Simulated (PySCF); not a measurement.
Members of one family of related compounds. Method used: TDDFT B3LYP/def2-SVPD, vertical, gas phase, core orbitals frozen in the response, def2 core potentials past Kr (PySCF 2.14.0, density-fitted response routines). Geometries: PBE0-D3(BJ)/def2-SVP; one conformer of each isolated species. Triplets are in the Tamm–Dancoff approximation. 'Strongest' means the level of largest summed f among the lowest 10 singlets; it needn't be the same kind of state in each. Atoms past krypton carry core potentials; spin–orbit coupling is left out.

Question: Rank by computed LUMO energy, highest first.
A. Zr(C5H4COOH)Cl3, `O=C(O)[c-]12->[Zr+]345([Cl])([Cl])([Cl])<-[cH]([cH]->3[cH]->41)[cH]->52`
B. Zr(1,3-C5H3Me2)Cl3, `C[c]12->[Zr+]345([Cl])([Cl])([Cl])<-[cH]1[cH]->3[c-]->4(C)[cH]->52`
C. Zr(C5H4SH)Cl3, `S[c-]12->[Zr+]345([Cl])([Cl])([Cl])<-[cH]([cH]->3[cH]->41)[cH]->52`
D. Zr(C5H4CHO)Cl3, `O=C[c-]12->[Zr+]345([Cl])([Cl])([Cl])<-[cH]([cH]->3[cH]->41)[cH]->52`
E. Zr(C5H4CN)Cl3, `N#C[c-]12->[Zr+]345([Cl])([Cl])([Cl])<-[cH]([cH]->3[cH]->41)[cH]->52`

Answer: B (-2.19 eV), C (-2.41 eV), A (-2.77 eV), E (-2.94 eV), D (-3.07 eV).

```json
{"SMILES": "C[c]12->[Zr+]345([Cl])([Cl])([Cl])<-[cH]1[cH]->3[c-]->4(C)[cH]->52", "LUMO (eV)": "-2.19", "S1 (eV)": "4.12", "f (strongest)": "0.04", "first f ≥ 0.01 (nm)": "296", "strongest (eV)": "4.47", "f (S1)": "0.005", "S1 mainly": "H→L+1 (85%)"}
{"SMILES": "S[c-]12->[Zr+]345([Cl])([Cl])([Cl])<-[cH]([cH]->3[cH]->41)[cH]->52", "LUMO (eV)": "-2.41", "S1 (eV)": "3.67", "f (strongest)": "0.05", "first f ≥ 0.01 (nm)": "323", "strongest (eV)": "4.02", "f (S1)": "0.002", "S1 mainly": "H→L (96%)"}
{"SMILES": "O=C(O)[c-]12->[Zr+]345([Cl])([Cl])([Cl])<-[cH]([cH]->3[cH]->41)[cH]->52", "LUMO (eV)": "-2.77", "S1 (eV)": "4.29", "f (strongest)": "0.03", "first f ≥ 0.01 (nm)": "281", "strongest (eV)": "4.56", "f (S1)": "0.003", "S1 mainly": "H→L (87%)"}
{"SMILES": "N#C[c-]12->[Zr+]345([Cl])([Cl])([Cl])<-[cH]([cH]->3[cH]->41)[cH]->52", "LUMO (eV)": "-2.94", "S1 (eV)": "4.34", "f (strongest)": "0.06", "first f ≥ 0.01 (nm)": "281", "strongest (eV)": "4.41", "f (S1)": "0.000", "S1 mainly": "H-1→L (56%)"}
{"SMILES": "O=C[c-]12->[Zr+]345([Cl])([Cl])([Cl])<-[cH]([cH]->3[cH]->41)[cH]->52", "LUMO (eV)": "-3.07", "S1 (eV)": "3.53", "f (strongest)": "0.07", "first f ≥ 0.01 (nm)": "287", "strongest (eV)": "4.32", "f (S1)": "0.000", "S1 mainly": "H→L (90%)"}
```

H and L stand for HOMO and LUMO.

- `C[c]12->[Zr+]345([Cl])([Cl])([Cl])<-[cH]1[cH]->3[c-]->4(C)[cH]->52`: for S1 the Löwdin share of zirconium is at most 11% in HOMO and 57% in LUMO+1 (ligand-to-metal charge transfer by this measure).
- `S[c-]12->[Zr+]345([Cl])([Cl])([Cl])<-[cH]([cH]->3[cH]->41)[cH]->52`: for S1 the Löwdin share of zirconium is at most 8% in HOMO and 57% in LUMO (ligand-to-metal charge transfer by this measure).
- `O=C(O)[c-]12->[Zr+]345([Cl])([Cl])([Cl])<-[cH]([cH]->3[cH]->41)[cH]->52`: for S1 the Löwdin share of zirconium is at most 14% in HOMO and 43% in LUMO.
- `N#C[c-]12->[Zr+]345([Cl])([Cl])([Cl])<-[cH]([cH]->3[cH]->41)[cH]->52`: for S1 the Löwdin share of zirconium is at most 17% in HOMO-1 and 46% in LUMO.
- `O=C[c-]12->[Zr+]345([Cl])([Cl])([Cl])<-[cH]([cH]->3[cH]->41)[cH]->52`: for S1 the Löwdin share of zirconium is at most 5% in HOMO and 34% in LUMO.

Timing: 5 timed runs behind this (TDDFT B3LYP/def2-SVPD; inputs of 15 to 20 atoms) needed 3.3 to 12 min of wall time each (median 6.4 min), on one thread of various Arm Neoverse processors. The hosts were shared with other jobs, which can slow a run.
